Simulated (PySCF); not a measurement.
Order these species by their calculated properties.

All species are isolated and taken at one optimised geometry, non-relativistic unless stated. Electronic properties by PySCF.

Dipoles, sizes and rotational constants follow the conformer. The torsions of the flexible species, by atom-mapped SMILES:
- `[CH2:1]=[CH:2][Si@H:3]([Cl:4])[C:5](=[CH2:6])[O:7][SiH3:8]`: C1–C2–Si3–Cl4 -173°, C2–Si3–C5–C6 119°, Si3–C5–O7–Si8 176°
- `[N:1]#[C:2][CH2:3][C@@H:4]1[CH2:5][CH2:6][SiH2:7]1`: C2–C3–C4–C5 180°
- `[CH2:1]=[C:2]1[SiH2:3][O:4][Si@@:5]1([Cl:6])[CH2:7][CH3:8]`: O4–Si5–C7–C8 -177°
- `[O:1]=[CH:2][c:3]1[cH:4][c:5]([SH:6])[o:7][n:8]1`: O1–C2–C3–C4 0°, H–S6–C5–C4 180°
- `[CH2:1]=[N:2][Si@@H:3]([CH3:4])[C:5]#[C:6][CH3:7]`: C1–N2–Si3–C4 123°
- `[O:1]=[CH:2][O:3][c:4]1[cH:5][s:6][cH:7][n:8]1`: O1–C2–O3–C4 0°, C2–O3–C4–C5 0°
- `[CH3:1]/[CH:2]=[N:3]/[C@@H:4]1[CH:5]=[CH:6][SiH2:7]1`: C2–N3–C4–C5 16°

The conformers of `N#C[SiH]1CCCC1` and `C=C1C[Si@](C)(Cl)O[SiH2]1` aren't listed.

Question: Rank by dipole moment, highest first (wB97X-D/def2-SVPD at GFN2-xTB geometries).
A. `n1c(C=O)cc(o1)S`
B. `N#CC[C@@H]1CC[SiH2]1`
C. `C=N[Si@@H](C)C#CC`
D. `FC1=CC(F)=CC(F)=C1`
E. `C=C1[SiH2]O[Si@@]1(Cl)CC`
F. `C=C[Si@H](Cl)C(=C)O[SiH3]`
G. `O=COc1cscn1`

Answer: B (4.33 D), A (2.65 D), E (2.46 D), F (1.87 D), G (1.08 D), C (0.79 D), D (0.00 D).

Q: Give the two extremes of that set in atomic units.

A: `Fc1cc(F)cc(F)c1`: 0.00 au; `N#CC[C@@H]1CC[SiH2]1`: 1.70 au.

Question: Rank by HOMO energy, highest first (wB97X-D/def2-SVPD at GFN2-xTB geometries).
A. `N#C[SiH]1CCCC1`
B. `C1[C@@H](CC#N)[SiH2]C1`
C. `C=N[Si@@H](C)C#CC`
D. `C=C1[SiH2]O[Si@@]1(Cl)CC`

Answer: C (-8.75 eV), D (-9.41 eV), B (-10.01 eV), A (-10.42 eV).

Q: Give the two extremes of that set in hartree.

A: `N#C[SiH]1CCCC1`: -0.383 Eh; `C=N[Si@@H](C)C#CC`: -0.321 Eh.

Question: Rank by static isotropic polarisability, lowest first (wB97X-D/def2-SVPD at GFN2-xTB geometries).
A. `C=C1[SiH2]O[Si@@]1(Cl)CC`
B. `N#C[SiH]1CCCC1`
C. `C=N[Si@@H](C)C#CC`
D. `C=C1C[Si@](C)(Cl)O[SiH2]1`
E. `Fc1cc(F)cc(F)c1`
F. `O=COc1cscn1`
G. `O=Cc1cc(S)on1`
H. `C=C[Si@H](Cl)C(=C)O[SiH3]`

Answer: E (67.7 au), F (75.2 au), G (80.3 au), B (83.8 au), C (94.5 au), D (107.4 au), A (109.4 au), H (114.2 au).

Question: Rank by HOMO–LUMO gap, highest first (wB97X-D/def2-SVPD at GFN2-xTB geometries).
A. `O=Cc1cc(S)on1`
B. `N#CC[C@@H]1CC[SiH2]1`
C. `C=N[Si@@H](C)C#CC`
D. `C=C1[SiH2]O[Si@@]1(Cl)CC`

Answer: B (11.57 eV), D (10.12 eV), C (9.84 eV), A (8.69 eV).

Question: Rank by lowest singlet excitation, highest first (TDDFT wB97X-D/def2-SVPD at GFN2-xTB geometries).
A. `C=C1[SiH2]O[Si@@]1(Cl)CC`
B. `N#C[SiH]1CCCC1`
C. `O=COC1=CSC=N1`
D. `C=N[Si@@H](C)C#CC`

Answer: B (7.08 eV), C (5.56 eV), A (5.06 eV), D (4.06 eV).

Q: Give the two extremes of that set as wavelengths.

A: `C=N[Si@@H](C)C#CC`: 306 nm; `N#C[SiH]1CCCC1`: 175 nm.

Question: Rank by smallest rotational constant, lowest first (GFN2-xTB).
A. `O=COc1cscn1`
B. `Fc1cc(F)cc(F)c1`
C. `N#CC[C@@H]1CC[SiH2]1`
D. `O=CC1=NOC(S)=C1`
E. `C[C@@H]1C(=O)C(F)=C(Cl)C1=O`
F. `C=C([Si@H](C=C)Cl)O[SiH3]`
G. `C/C=N/[C@@H]1C=C[SiH2]1`

Answer: F (0.537 GHz), E (0.661 GHz), D (0.807 GHz), B (0.880 GHz), A (0.969 GHz), C (1.104 GHz), G (1.193 GHz).

Q: By how much do the two ends of that ranking differ?

A: By 0.656 GHz, between `C/C=N/[C@@H]1C=C[SiH2]1` and `C=C[Si@H](Cl)C(=C)O[SiH3]`.

wB97X-D is run here without its empirical dispersion term; that term would change no orbital, density or response property at a fixed geometry.

Time and hardware: 11 timed runs behind this (inputs of 11 to 17 atoms) needed 34 s to 2.9 min of wall time each (median 79 s), on one thread of various Arm Neoverse and Intel Xeon processors (where recorded). Some hosts were shared, so the times are rough.
